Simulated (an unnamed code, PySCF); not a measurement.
C2H9NOSn (SMILES C[N](C)[SnH2][OH]), singlet, at a GFN2-xTB geometry (such geometries of metal compounds can be far from the true shape) (all electrons, no relativity). Base run: CASSCF(2,2)/STO-3G in PySCF.

Input for PySCF:
```python
from pyscf import gto, scf, mcscf
import numpy

mol = gto.M(
    atom='''
Sn    0.50651583   -0.49417006   -0.00537495
O     1.90098864    0.75099561    0.50914567
N    -1.13613054    0.70132039   -0.28942069
C    -1.60757164    1.48475084    0.83054437
C    -2.24855677    0.14829648   -1.02841345
H     0.67241643   -1.66396503    1.21010279
H     0.84002635   -1.11646775   -1.53714294
H     1.87105520    1.60655117    0.08284016
H    -2.25890059    0.91389467    1.50282597
H    -2.17850605    2.33408526    0.44824403
H    -0.76289001    1.86716888    1.40151570
H    -2.82597361    0.97218465   -1.45215639
H    -2.91821610   -0.45114935   -0.40213934
H    -1.88302800   -0.46929063   -1.84534849
''',
    basis='sto-3g',
    verbose=4,
)

mf = scf.RHF(mol)
mf.kernel()
mc = mcscf.CASSCF(mf, 2, 2)
mc.fix_spin_(ss=0.0)
mc.kernel()
occ = numpy.linalg.eigvalsh(mc.fcisolver.make_rdm1(mc.ci, mc.ncas, mc.nelecas))[::-1]
ss = mc.fcisolver.spin_square(mc.ci, mc.ncas, mc.nelecas)[0]
print('natural occupations', occ.round(4), ' <S^2>', round(ss, 4))
```

Programs used: unnamed code, PySCF; a row that names a program was run with it.

Variants of this job, named by their change:

```
change                                                ΔE vs base (mEh)                           natural occupations  <S^2> of the state
----------------------------------------------------  ----------------  --------------------------------------------  ------------------
base                                                             0.000                                     1.98 0.02                0.00
active space = 10 electrons, 8 orbitals                              …                                             …                0.00
conv_tol = 1e-5                                                  0.130                                     1.98 0.02                0.00
code = unnamed                                                    0.027                                             -                   -
orbitals = fixed (CASCI)                                        11.588                                     2.00 0.00                0.00
active space = 8 electrons, 9 orbitals                         -52.239  1.98 1.98 1.97 1.97 0.03 0.02 0.02 0.02 0.00                0.00
state_average = 2 states                                        21.089                                             -                   -
code = unnamed; correction = SC-NEVPT2, all electrons                 …                                             -                   -
orbitals = fixed (CASCI); correction = SC-NEVPT2                     …                                     2.00 0.00                0.00
solver = newton                                                  0.000                                     1.98 0.02                0.00
active space = 10 electrons, 9 orbitals                        -52.123  1.99 1.98 1.97 1.97 1.97 0.04 0.03 0.03 0.02                0.00
```

Problem. Fill in the missing entries.

Solution. 
- active space = 10 electrons, 8 orbitals, ΔE vs base (mEh): -36.117
- active space = 10 electrons, 8 orbitals, natural occupations: 2.00 2.00 1.98 1.97 1.97 0.04 0.03 0.03
- code = unnamed; correction = SC-NEVPT2, all electrons, ΔE vs base (mEh): -213.8
- orbitals = fixed (CASCI); correction = SC-NEVPT2, ΔE vs base (mEh): -210.1

Active orbitals are taken around the Fermi level unless the row says otherwise; CASSCF can end in different local minima, and two programs can end on different orbitals. State-averaged rows give the lowest state.
